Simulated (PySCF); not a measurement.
H$_{4}$BN, charge +2, singlet, at a GFN2-xTB geometry of the parent state (a state made from the parent by changing its charge).

PySCF was given this input:
```python
from pyscf import gto, scf, mp

mol = gto.M(
    atom='''
B    -0.773072    0.038104   -0.006109
N     0.602765   -0.029710    0.004763
H    -1.389463   -0.957864   -0.026227
H    -1.288779    1.089872    0.005064
H     1.203192    0.777969    0.021946
H     1.121057   -0.892529   -0.003580
''',
    basis='6-31g',
    charge=2,
    spin=0,
    verbose=4,
)

mf = scf.RHF(mol)
mf.kernel()

pt = mp.MP2(mf)
pt.kernel()
print('E(MP2) = %.10f' % pt.e_tot)
```

Q: What does this run give for the SCF-reference HOMO energy, number of basis functions, SCF-reference Mulliken (on the basis functions themselves) charges in atom order, MP2 correlation energy, nuclear repulsion energy, SCF-reference HOMO-LUMO gap?

A: 
The SCF-reference HOMO energy is -27.26 eV and the number of basis functions is 26. The SCF-reference Mulliken (on the basis functions themselves) charges in atom order is B1 0.26, N2 0.08, H3 0.22, H4 0.22, H5 0.60, H6 0.60, the MP2 correlation energy is -0.1100 Eh and the nuclear repulsion energy is 32.5355 Eh. The SCF-reference HOMO-LUMO gap is 6.22 eV. These values belong to a saddle point of the RHF energy, not its minimum: the SCF passed through slightly lower energies before it converged, so a lower closed-shell solution exists. A stability analysis (`mf.stability()`) and a restart from its orbitals would be the way to look for it.
